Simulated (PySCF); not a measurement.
C5H5In, singlet, at a GFN2-xTB geometry (such geometries of metal compounds can be far from the true shape) (all electrons, no relativity). Base run: PBE/STO-3G (PySCF).

PySCF was given this input:
```python
from pyscf import gto, scf, dft

mol = gto.M(
    atom='''
In    0.678884    0.066529   -0.696121
C    -0.461432   -1.123396    1.331011
C    -1.468465   -0.979072    0.362706
C    -1.744480    0.391061    0.224470
C    -0.908033    1.093527    1.107340
C    -0.115066    0.157541    1.791219
H    -0.107972   -2.058657    1.740288
H    -2.020906   -1.784503   -0.099078
H    -2.545217    0.818166   -0.361668
H    -0.956325    2.152550    1.315408
H     0.549975    0.374576    2.614488
''',
    basis='sto-3g',
    charge=0,
    spin=0,
    verbose=4,
    symmetry=True,
)

mf = dft.RKS(mol)
mf.xc = 'pbe'
mf.kernel()
mf.analyze()
```

Variants of this job, named by their change:

```csv
change,ΔE vs base (mEh),point group used,SCF cycles,outcome
base,0.000,Cs,10,converged
irrep_nelec = A':58 A":26,-,-,43,not converged
symmetry = off,0.000,C1,10,converged
irrep_nelec = A':54 A":30,-,-,50,not converged
```
